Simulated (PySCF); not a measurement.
**NMR parameters of PtCpCl(PH3)**

PtCpCl(PH3), C5H8ClPPt, point group C1.

Bonds: Pt1-C2, Pt1-C3, Pt1-C4, Pt1-C5, Pt1-C6, Pt1-Cl12, Pt1-P13, C2-C3, C2-C6, C3-C4, C4-C5, C5-C6. C2 carries H7; C3 carries H8; C4 carries H9; C5 carries H10; C6 carries H11; P13 carries H14, H15, H16.

GIAO calculations in PySCF 2.14.0 with density-fitted response routines on the PBE0-D3(BJ)/def2-SVP structure: isolated species, scalar relativity only through the core potential, equivalent atoms averaged; basis pcSseg-1 (def2-TZVP on Pt).

Task: Give the isotropic shieldings (ppm) with B3LYP, PBE0.

Result: 
```json
{"atoms": "Cl12", "environment": "chlorine bonded to Pt", "B3LYP": "1241", "PBE0": "1261"}
{"atoms": "P13", "environment": "phosphorus bonded to Pt, 3 H", "B3LYP": "415.4", "PBE0": "438.0"}
{"atoms": "C2/C3/C4/C5/C6", "environment": "carbon bonded to 2 C, Pt, H", "B3LYP": "73.5", "PBE0": "79.1"}
{"atoms": "H7/H8/H9/H10/H11", "environment": "hydrogen on a carbon bonded to 2 C, Pt", "B3LYP": "25.73", "PBE0": "25.53"}
{"atoms": "H14/H15/H16", "environment": "hydrogen on a phosphorus bonded to Pt", "B3LYP": "26.72", "PBE0": "26.59"}
{"atoms": "HOMO–LUMO gap (eV)", "environment": "–", "B3LYP": "3.52", "PBE0": "3.93"}
```

Task: And the chemical shifts, against references computed in the same way?

Result: 
```tsv
atoms	nucleus, reference	B3LYP	PBE0
Cl12	³⁵Cl, HCl	-311	-318
P13	³¹P, H3PO4	-118.0	-127.9
C2/C3/C4/C5/C6	¹³C, TMS	105.7	105.3
H7/H8/H9/H10/H11	¹H, TMS	5.66	5.74
H14/H15/H16	¹H, TMS	4.66	4.67
```

Task: Which part of the shielding of Cl12 depends on the functional?

Result: Diamagnetic: B3LYP 1149, PBE0 1149 ppm; paramagnetic: B3LYP 92, PBE0 113 ppm. The diamagnetic part, set mainly by inner electrons, hardly moves; the paramagnetic part goes with low-lying magnetically allowed excitations and carries the spread.

Pt is described by an effective core potential, so it has no shielding of its own here; spin–orbit effects on the atoms bonded to it, which can be large, are absent, and the values of these neighbours are rough. The averaged C atoms aren't alike in the static structure (σ from 51 to 104 ppm); the average presumes fast exchange among these sites. Experimental scales use liquid or dissolved standards, which lie at an offset from isolated H3PO4.

Wall times with 16 atoms in the input: B3LYP/pcSseg-1 Pt:def2-TZVP NMR shielding, 2.1 min; PBE0/pcSseg-1 Pt:def2-TZVP NMR shielding, 3.4 min. They ran on one thread of Intel Xeon at 2.5 GHz. Each time covers all that its run computed. The hosts were shared with other jobs.
